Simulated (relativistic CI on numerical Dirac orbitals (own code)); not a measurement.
Radial parameters of Po10+

These numbers are calculated, not measured: Dirac-Coulomb-Breit CI, orbitals from a KLI potential per configuration, a model potential for QED, unscaled Slater integrals (own radial code, finite nucleus).

Slater integrals F^k, G^k are unscaled and averaged over j, outside the closed core [Kr] 4d10 4f14; ζ comes from projecting the Hamiltonian with its Breit term on Σ l·s of the shell.

- 5s2.5p6.5d6: F^2(5d,5d) = 100770, F^4(5d,5d) = 68784, ζ(5d) = 13320 cm⁻¹; <r>(5d) = 1.05, <r^2>(5d) = 1.242 (bohr units).
- 5s2.5p6.5d5.6s: F^2(5d,5d) = 101300, F^4(5d,5d) = 69163, ζ(5d) = 13657, G^2(5d,6s) = 27319 cm⁻¹; <r>(5d) = 1.044, <r^2>(5d) = 1.227, <r>(6s) = 1.58, <r^2>(6s) = 2.767 (bohr units).
- 5s2.5p6.5d5.5f: F^2(5d,5d) = 101160, F^4(5d,5d) = 69062, ζ(5d) = 13597, F^2(5d,5f) = 77501, F^4(5d,5f) = 50413, G^1(5d,5f) = 91036, G^3(5d,5f) = 56898, G^5(5d,5f) = 40836, ζ(5f) = 854.79 cm⁻¹; <r>(5d) = 1.045, <r^2>(5d) = 1.231, <r>(5f) = 1.415, <r^2>(5f) = 2.278 (bohr units).

Question: Give the Racah parameters of the d shell in 5s2.5p6.5d6.

Answer: B = F²/49 − 5F⁴/441 = 1277 cm⁻¹ and C = 35F⁴/441 = 5459 cm⁻¹.

In this model ζ of a weakly bound d, f or g electron outside closed shells comes out too small, for d by up to a factor of two or three and at times with the wrong sign; that of an outer p electron is too small as well.

Averages of the first 10 configurations, taken without configuration mixing, which lowers the lowest level and can move excited configurations by several eV; other configurations of the list can lie among them:

| Configuration | Parity | States | Average energy above the lowest level (eV) |
| --- | --- | --- | --- |
| 5s2.5p6.5d6 | even | 210 | 9.4 |
| 5s2.5p6.5d5.6s | even | 504 | 52.4 |
| 5s2.5p6.5d5.5f | odd | 3528 | 85.3 |
| 5s2.5p5.5d7 | odd | 720 | 96.3 |
| 5s2.5p6.5d4.6s2 | even | 210 | 98.3 |
| 5s2.5p6.5d5.6p | odd | 1512 | 74.0 |
| 5s2.5p6.5d5.5g | even | 4536 | 130.3 |
| 5s2.5p4.5d8 | even | 675 | 184.9 |
| 5s2.5p6.5d4.6s.6p | odd | 2520 | 118.7 |
| 5s.5p6.5d7 | even | 240 | 167.0 |

The run behind this took 2 s on one thread (processor not recorded).
